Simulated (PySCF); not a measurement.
# Assignment exercise: C₃H₉BO

Geometry:
```tsv
atom	x (Å)	y (Å)	z (Å)
B1	-0.115	0.396	-0.167
C2	1.413	0.002	-0.297
H3	1.868	-0.217	0.684
H4	2.011	0.792	-0.773
H5	1.532	-0.916	-0.900
C6	-0.677	1.755	-0.728
H7	-0.190	2.601	-0.210
H8	-1.765	1.855	-0.613
H9	-0.417	1.873	-1.793
O10	-1.016	-0.423	0.438
C11	-0.716	-1.678	0.985
H12	0.344	-1.778	1.268
H13	-0.959	-2.478	0.266
H14	-1.333	-1.829	1.883
```

PySCF 2.14 calculation with σ from GIAO-B3LYP/pcSseg-1, spin–spin couplings from B3LYP/pcJ-1 (spin–dipole term only in couplings to heteroatoms) and PBE0-D3(BJ)/def2-SVP geometry; non-relativistic, fast rotation and ring inversion assumed for equivalent nuclei, isolated molecule, single conformer.

Referencing at the same level of theory: ¹³C and ¹H vs TMS.

(1) Assign these signals to the numbered atoms. ¹³C{¹H} NMR (computed): δ 54.7, 5.3.

(2) Assign these signals to the numbered atoms. ¹H NMR (600 MHz, computed): δ 3.73 (s, 3H), 0.36 (s, 6H).

Results:

(1) 
54.7 → C11, carbon bonded to O, 3 H
5.3 → C2/C6, carbon bonded to B, 3 H

(2) 
| δ (ppm) | atoms | environment | reason |
| --- | --- | --- | --- |
| 3.73 | H12/H13/H14 | hydrogen on a carbon bonded to O | – |
| 0.36 | H3/H4/H5/H7/H8/H9 | hydrogen on a carbon bonded to B | – |

A carbon bonded to boron is broadened by the quadrupolar boron nucleus and is often missing from a measured spectrum. Shifts are as computed. Against solution values, carbons near 30 ppm lie about +2 ppm off and those near 130 ppm about +6 ppm. Of 1309 compounds with measured shifts, 239 miss one by over three times the rms of a fit or turn the order of signals round; such compounds aren't used in these exercises.

Wall times with 14 atoms in the input: B3LYP/pcSseg-1 NMR shielding, 6.8 s; B3LYP/pcJ-1 indirect spin-spin coupling, 21 s. They ran on one thread of Arm Neoverse V2. This isn't a like-for-like benchmark. The hosts were shared with other jobs, which can slow a run.
